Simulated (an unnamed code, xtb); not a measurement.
## Ligand exchange: BrF + NaI → IBr + NaF

Species: BrF, singlet; NaI (Sodium Iodide), singlet; IBr, singlet; NaF, singlet. The partners trade F for I: Br–F and Na–I bonds give way to Br–I and Na–F.

Shapes, held fixed at every level: PBE0-D4/def2-TZVP. Programs: unnamed code, xtb 6.7.1. The zero-point and thermal change to 298 K, harmonic and unscaled (PBE0-D4/def2-TZVP), is -0.7 kJ/mol.

Task: Estimate ΔH(298 K) of this reaction.

Result: The highest level, CCSD(T)/def2-TZVPP, gives ΔH(298 K) = -86.6 kJ/mol; the levels span -173.3 to -77.9. GFN1-xTB strays far from the other rows. The column of differences is taken from that level and isn't an error. No measured value is set beside it here. For atoms past krypton def2 sets carry core potentials with scalar relativity. Relativity is left out for Br. Outer-core shells of Br, I, Na are correlated, in sets that cover them unevenly. Core time is wall time times threads, on shared x86 and Arm servers, and rough.

| level | kind | ΔH(298 K) (kJ/mol) | less CCSD(T)/def2-TZVPP | core time (sum over the molecules) |
| --- | --- | --- | --- | --- |
| GFN1-xTB | semi-empirical | -173.3 | -86.7 | – |
| PBE-D4/def2-TZVPP | GGA | -94.3 | -7.7 | 5.4 s |
| BHLYP-D4/def2-TZVPP | global hybrid | -90.6 | -4.0 | 5.8 s |
| PBE0-D4/def2-TZVPP | global hybrid | -89.6 | -3.0 | 5.1 s |
| B2PLYP/def2-TZVPP | double hybrid | -92.4 | -5.8 | 9.6 s |
| MP2/def2-SVP | perturbation theory | -83.2 | +3.4 | – |
| CCSD/def2-SVP | coupled cluster or CI | -77.9 | +8.7 | – |
| CCSD(T)/def2-TZVPP | coupled cluster or CI | -86.6 | 0.0 | 15 s |

Run times: 42 timed runs behind this, on 1 to 4 threads of various AMD EPYC and Arm Neoverse processors (where recorded). Of these: PBE0-D4/def2-TZVP vibrational analysis in the unnamed code (4 runs, 2 atoms), 3.3 to 8.5 s each on 2 to 4 threads. Some hosts were shared, and the unnamed code was a development build.
